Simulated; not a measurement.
System: Sb, charge 0, quartet.

Quantity: first ionisation energy (Sb+ (triplet) against Sb (quartet)), in eV. Open shells are spin-unrestricted; no spin-orbit coupling. Cores are frozen in correlated methods (noble-gas shells, and filled d and f shells in the p block). Past Kr the def2 sets carry scalar-relativistic core potentials. CBS(X,Y): correlation extrapolated as X^-3, Hartree-Fock from the larger set. A bracket is a step between two methods taken in the basis named. Spin-orbit coupling, left out at every level here, splits the triplet of Sb+ and lowers the real ionisation energy by more than the differences between these methods, so the values compare levels with each other, not with measurement.

CCSD(T)/CBS(def2-TZVPPD,def2-QZVPPD) + [CCSDT(Q) - CCSD(T)]/def2-QZVPPD + [CCSDTQ - CCSDT(Q)]/def2-TZVPPD gives 9.07 eV.

Task: How far off this value is PBE/def2-TZVPD, in which direction, and which of these levels come nearer: r2SCAN/def2-TZVPD, B3LYP/def2-TZVPD, PBE0/def2-TZVPD, B2PLYP/def2-TZVPD, CCSD(T)/CBS(def2-TZVPPD,def2-QZVPPD)?

Result: PBE gives 8.96 eV, 0.11 eV below it. Differences of the others: r2SCAN/def2-TZVPD 0.09; B3LYP/def2-TZVPD -0.14; PBE0/def2-TZVPD -0.03; B2PLYP/def2-TZVPD -0.19; CCSD(T)/CBS(def2-TZVPPD,def2-QZVPPD) -0.01 eV. Nearer than PBE: r2SCAN/def2-TZVPD, PBE0/def2-TZVPD, CCSD(T)/CBS(def2-TZVPPD,def2-QZVPPD).
